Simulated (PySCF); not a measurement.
Computed vibrations of Th(NH)2

Th(NH)2 (singlet). PySCF 2.14.0, RKS PBE, Th Stuttgart RSC 1997 with ECP60, N def2-SVP, H def2-SVP; non-relativistic Hamiltonian with scalar-relativistic core potentials where named; density fitting; no spin-orbit coupling. Central differences of gradients.

```xyz
5

Th    0.0000    0.0000    0.0000
N     0.0000    0.0000    2.0285
H     0.0000    0.0000    3.0626
N     0.0000    0.0000   -2.0285
H     0.0000    0.0000   -3.0626
```

Run from Python with OMP_NUM_THREADS=2. Where DIIS fails, smearing, a level shift and second-order steps follow.
It took 46 s on 2 threads of Arm Neoverse V1, with other jobs on the host.

Problem. What are the harmonic wavenumbers and infrared intensities?

Solution. Modes are labelled in D∞h; negative numbers are unstable modes, those under 60 cm⁻¹ near the noise; a finer grid moves soft modes by up to 10 cm⁻¹.
| cm⁻¹ | km/mol | symmetry |
| --- | --- | --- |
| -155 | – | πu |
| -155 | – | πu |
| 604 | 0.0 | πg |
| 604 | 0.0 | πg |
| 615 | 438.6 | πu |
| 615 | 438.6 | πu |
| 703 | 617.3 | σu+ |
| 728 | 0.0 | σg+ |
| 3368 | 0.0 | σu+ |
| 3375 | 0.0 | σg+ |

Problem. Is this a minimum?

Solution. No: 2 unstable; the lowest moves the atoms so:
```
Th   0.05  0.00  0.00
N   -0.35  0.01  0.00
H   -0.61  0.01  0.00
N   -0.35  0.01  0.00
H   -0.61  0.01  0.00
```
